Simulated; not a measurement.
Species: Sg+. Configuration: [Rn] 5f14 6d3 7s1 7d1 (not the ground configuration).

Calculated with a radial shooting solver on a logarithmic mesh with Libxc functionals: Dirac Kohn-Sham, BLYP, spin-unpolarised, spherical densities, finite nucleus; open shells are shared between the two j in proportion to 2j + 1; Fermi nuclear charge, rms radius 5.97 fm (estimated from 0.836 A^(1/3) + 0.57 fm).

Energy parts (eV):
| part | energy |
|---|---|
| total | -1108767.10 |
| kinetic | 1495558.13 |
| electron-nucleus | -2988700.26 |
| Hartree | 401517.92 |
| exchange-correlation | -17142.89 |

Orbitals (lengths in bohr, moments of r in powers of bohr; r(90%) holds 90 % of the orbital's charge):
1s1/2: occ. 2; eigenvalue (eV) -165141.5; <1/r> 162.6; <r^2> 0.0001705; r(90%) 0.0205
2s1/2: occ. 2; eigenvalue (eV) -32687.58; <1/r> 42.72; <r^2> 0.002446; r(90%) 0.0718
2p1/2: occ. 2; eigenvalue (eV) -31758.08; <1/r> 42.99; <r^2> 0.001613; r(90%) 0.0611
2p3/2: occ. 4; eigenvalue (eV) -23785.65; <1/r> 26.92; <r^2> 0.002763; r(90%) 0.0775
3s1/2: occ. 2; eigenvalue (eV) -8622.024; <1/r> 15.19; <r^2> 0.01601; r(90%) 0.175
3p1/2: occ. 2; eigenvalue (eV) -8176.984; <1/r> 15.16; <r^2> 0.01410; r(90%) 0.167
3p3/2: occ. 4; eigenvalue (eV) -6273.963; <1/r> 10.88; <r^2> 0.02008; r(90%) 0.197
3d3/2: occ. 4; eigenvalue (eV) -5575.726; <1/r> 10.79; <r^2> 0.01479; r(90%) 0.175
3d5/2: occ. 6; eigenvalue (eV) -5228.790; <1/r> 10.07; <r^2> 0.01633; r(90%) 0.183
4s1/2: occ. 2; eigenvalue (eV) -2386.759; <1/r> 6.496; <r^2> 0.07238; r(90%) 0.362
4p1/2: occ. 2; eigenvalue (eV) -2173.770; <1/r> 6.404; <r^2> 0.07072; r(90%) 0.361
4p3/2: occ. 4; eigenvalue (eV) -1643.907; <1/r> 4.943; <r^2> 0.09545; r(90%) 0.418
4d3/2: occ. 4; eigenvalue (eV) -1310.232; <1/r> 4.774; <r^2> 0.09164; r(90%) 0.417
4d5/2: occ. 6; eigenvalue (eV) -1219.923; <1/r> 4.521; <r^2> 0.09890; r(90%) 0.432
4f5/2: occ. 6; eigenvalue (eV) -780.5692; <1/r> 4.298; <r^2> 0.08677; r(90%) 0.418
4f7/2: occ. 8; eigenvalue (eV) -754.6551; <1/r> 4.203; <r^2> 0.09003; r(90%) 0.426
5s1/2: occ. 2; eigenvalue (eV) -588.1990; <1/r> 2.980; <r^2> 0.2873; r(90%) 0.714
5p1/2: occ. 2; eigenvalue (eV) -496.4147; <1/r> 2.872; <r^2> 0.3016; r(90%) 0.735
5p3/2: occ. 4; eigenvalue (eV) -351.8259; <1/r> 2.305; <r^2> 0.4067; r(90%) 0.854
5d3/2: occ. 4; eigenvalue (eV) -217.8533; <1/r> 2.092; <r^2> 0.4750; r(90%) 0.936
5d5/2: occ. 6; eigenvalue (eV) -196.8485; <1/r> 1.987; <r^2> 0.5155; r(90%) 0.976
6s1/2: occ. 2; eigenvalue (eV) -103.1100; <1/r> 1.268; <r^2> 1.310; r(90%) 1.53
6p1/2: occ. 2; eigenvalue (eV) -73.3375; <1/r> 1.148; <r^2> 1.564; r(90%) 1.69
6p3/2: occ. 4; eigenvalue (eV) -48.0999; <1/r> 0.9048; <r^2> 2.313; r(90%) 2.07
5f5/2: occ. 6; eigenvalue (eV) -44.5085; <1/r> 1.542; <r^2> 0.8606; r(90%) 1.32
5f7/2: occ. 8; eigenvalue (eV) -40.8029; <1/r> 1.498; <r^2> 0.9115; r(90%) 1.36
7s1/2: occ. 1; eigenvalue (eV) -17.3153; <1/r> 0.4697; <r^2> 8.192; r(90%) 3.88
6d3/2: occ. 1.2; eigenvalue (eV) -16.5639; <1/r> 0.6351; <r^2> 4.681; r(90%) 3.04
6d5/2: occ. 1.8; eigenvalue (eV) -14.8597; <1/r> 0.5931; <r^2> 5.317; r(90%) 3.25
7d3/2: occ. 0.4; eigenvalue (eV) -3.7750; <1/r> 0.1943; <r^2> 46.51; r(90%) 9.35
7d5/2: occ. 0.6; eigenvalue (eV) -3.6159; <1/r> 0.1874; <r^2> 50.19; r(90%) 9.69

The highest occupied level is 7d5/2 at -3.616 eV. Summed over all electrons, <r^2> = 110.5 bohr^2, which gives a Langevin (diamagnetic) susceptibility term of -87.5 x 10^-6 cm^3/mol. The electron density at the nucleus is 2.053e+07 e/bohr^3.

Timing: the calculation behind this took 0.3 s of wall time on one thread (processor not recorded).
